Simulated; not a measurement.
The lead ion Pb+, 81 electrons, occupied as [Xe] 4f14 5d10 6s1 6p1 7s1 (not the ground configuration).

Method: scalar-relativistic Kohn-Sham, LDA (Slater exchange, Perdew-Wang correlation), spin-polarised, spherical densities, point nucleus; open shells are filled with parallel spins first (spin-orbit coupling, left out, can overturn this in heavy ions); computed with a radial shooting solver on a logarithmic mesh with Libxc functionals.

Energy parts (Ry):
| part | energy |
|---|---|
| total | -41739.7655 |
| kinetic | 47181.7942 |
| electron-nucleus | -104172.7382 |
| Hartree | 16000.8328 |
| exchange-correlation | -749.6542 |

Orbitals (lengths in bohr, moments of r in powers of bohr; <r^-3> diverges for s and p1/2; r(max) is where P^2 peaks):
orbital	occ.	eigenvalue (Ry)	<r^4>	<r^-3>	r(max)	<r>
1s up	1	-6473.944	3.537e-07	-	0.009846	0.01605
1s down	1	-6473.940	3.537e-07	-	0.009846	0.01605
2s up	1	-1158.815	0.00005106	-	0.05718	0.06762
2s down	1	-1158.814	0.00005106	-	0.05718	0.06762
2p up	3	-994.3594	0.00004238	29540	0.04762	0.06145
2p down	3	-994.3574	0.00004238	29540	0.04762	0.06145
3s up	1	-278.8787	0.001834	-	0.1613	0.1746
3s down	1	-278.8765	0.001834	-	0.1613	0.1746
3p up	3	-231.7394	0.002046	6853	0.1614	0.1766
3p down	3	-231.7372	0.002046	6853	0.1614	0.1766
3d up	5	-183.6223	0.001570	832.3	0.1314	0.1600
3d down	5	-183.6202	0.001570	832.4	0.1314	0.1600
4s up	1	-63.82581	0.04008	-	0.3623	0.3845
4s down	1	-63.82240	0.04007	-	0.3623	0.3845
4p up	3	-48.37638	0.05392	1688	0.3825	0.4103
4p down	3	-48.37259	0.05391	1688	0.3825	0.4103
4d up	5	-30.50306	0.07248	181.2	0.3884	0.4312
4d down	5	-30.49882	0.07246	181.2	0.3884	0.4312
5s up	1	-11.57636	0.9555	-	0.7878	0.8525
5s down	1	-11.56737	0.9525	-	0.7879	0.8522
4f up	7	-10.75489	0.1191	36.73	0.3493	0.4539
4f down	7	-10.75023	0.1190	36.73	0.3493	0.4539
5p up	3	-7.28042	1.726	316.2	0.8809	0.9765
5p down	3	-7.26752	1.708	317.0	0.8808	0.9749
5d up	5	-2.52286	6.436	21.47	1.072	1.295
5d down	5	-2.48593	6.104	21.89	1.069	1.282
6s up	1	-1.77829	41.87	-	1.915	2.172
6s down	0	-1.66951	41.31	-	1.898	2.159
6p up	1	-1.02081	121.0	31.69	2.401	2.796
6p down	0	-0.90393	128.6	31.52	2.394	2.819
7s up	1	-0.47982	1322	-	4.866	5.251
7s down	0	-0.41102	1652	-	5.020	5.521

The highest occupied level is 7s up at -6.528 eV. The configuration is held as typed, so some empty levels lie below it. Summed over all electrons, <r^2> = 79.82 bohr^2, which gives a Langevin (diamagnetic) susceptibility term of -63.2 x 10^-6 cm^3/mol.

Time and hardware: the run behind this needed 0.37 s on one thread (processor not recorded).
